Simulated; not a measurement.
Species: Se. Configuration: [Ar] 3d10 4s2 4p4 (the NIST ground configuration).

All-electron calculation, scalar-relativistic Kohn-Sham, exchange-only B88, spin-polarised, spherical densities, finite nucleus; open shells are filled with parallel spins first; Fermi nuclear charge, rms radius 4.14 fm. Program: a radial shooting solver on a logarithmic mesh with Libxc functionals.

Energy parts (hartree):
| part | energy |
|---|---|
| total | -2428.76622 |
| kinetic | 2479.83669 |
| electron-nucleus | -5857.77056 |
| Hartree | 1035.76756 |
| exchange | -86.59992 |

Orbitals (lengths in bohr, moments of r in powers of bohr; r(max) is where P^2 peaks):
orbital  occ.  eigenvalue (hartree)   r(max)
1s up       1             -459.6212  0.02880
1s down     1             -459.6177  0.02880
2s up       1             -59.03156   0.1645
2s down     1             -59.02988   0.1645
2p up       3             -51.92829   0.1317
2p down     3             -51.92512   0.1317
3s up       1              -7.79565   0.5021
3s down     1              -7.79084   0.5022
3p up       3              -5.57556   0.5001
3p down     3              -5.56998   0.5002
3d up       5              -1.91139   0.4523
3d down     5              -1.90307   0.4522
4s up       1              -0.63066    1.513
4s down     1              -0.56188    1.499
4p up       3              -0.23523    1.809
4p down     1              -0.16869    1.809

The highest occupied level is 4p down at -4.590 eV. Spin moment in Bohr magnetons: 2. The density falls to 0.001 e/bohr^3 at r = 4.31 bohr. For comparison, the ionisation energy in NIST's Atomic Spectra Database is 9.752 eV (measured). In exact Kohn-Sham theory the highest level is minus the ionisation energy, but local and semilocal functionals leave it too shallow, through self-interaction and a potential that decays too fast; potentials with the right tail come closer.

Run time: the calculation behind this needed 0.27 s on one thread (processor not recorded).
